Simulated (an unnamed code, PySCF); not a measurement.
CH6FNOSi, SMILES CO[SiH](N)F. Atoms are numbered in the order given.

```xyz
11

Si     0.3418    -0.3762     0.2798
N      1.8614     0.3194     0.5833
F      0.1440    -0.9479    -1.2397
O     -0.7776     0.8243     0.4479
C     -2.0876     0.8152    -0.0777
H      0.1454    -1.5493     1.1606
H      2.6659    -0.2320     0.8582
H      2.1121     1.2407     0.2414
H     -2.4744     1.8462    -0.0786
H     -2.7646     0.1970     0.5402
H     -2.1130     0.4297    -1.1117
```
Charge 0, spin multiplicity 1.

Geometry optimised at B3LYP-D3(BJ)/def2-SVP. This is a generated structure with no PubChem entry under its InChIKey; it may be hypothetical. Other conformers were not sampled.

Two levels are set side by side: PBE-D3(BJ)/def2-SVP (unnamed code) and B3LYP-D3(BJ)/def2-SVP (unnamed code). Each level has its own optimised geometry; the coordinates shown are those of the second. Frequencies come from the Hessian of PySCF at each geometry. Differences are taken from unrounded values.

```csv
quantity,B3LYP-D3(BJ)
mean bond length (Å),1.321
bond Si1–N2 (Å),1.699
bond Si1–F3 (Å),1.635
bond Si1–O4 (Å),1.650
bond O4–C5 (Å),1.412
bond Si1–H6 (Å),1.480
bond N2–H7 (Å),1.013
bond N2–H8 (Å),1.014
bond C5–H9 (Å),1.101
bond C5–H10 (Å),1.106
bond C5–H11 (Å),1.104
highest harmonic wavenumber (cm⁻¹),3691
mean harmonic wavenumber (cm⁻¹),1302
zero-point energy (kcal/mol),50.25
```

### Question
What does PBE-D3(BJ) give, and how far is it from B3LYP-D3(BJ)? (An estimate is asked for; the answer gives what the named calculation found.)

### Answer

| quantity | PBE-D3(BJ) | PBE-D3(BJ) minus B3LYP-D3(BJ) |
|---|---|---|
| mean bond length (Å) | 1.331 | 0.010 |
| bond Si1–N2 (Å) | 1.708 | 0.010 |
| bond Si1–F3 (Å) | 1.648 | 0.012 |
| bond Si1–O4 (Å) | 1.664 | 0.014 |
| bond O4–C5 (Å) | 1.417 | 0.005 |
| bond Si1–H6 (Å) | 1.494 | 0.014 |
| bond N2–H7 (Å) | 1.020 | 0.007 |
| bond N2–H8 (Å) | 1.021 | 0.007 |
| bond C5–H9 (Å) | 1.110 | 0.008 |
| bond C5–H10 (Å) | 1.114 | 0.009 |
| bond C5–H11 (Å) | 1.112 | 0.009 |
| highest harmonic wavenumber (cm⁻¹) | 3621 | -71 |
| mean harmonic wavenumber (cm⁻¹) | 1267 | -35 |
| zero-point energy (kcal/mol) | 48.91 | -1.34 |

GGA bonds tend to be longer and softer than those of functionals with exact exchange. Differences between two approximate levels are no errors against the true value.
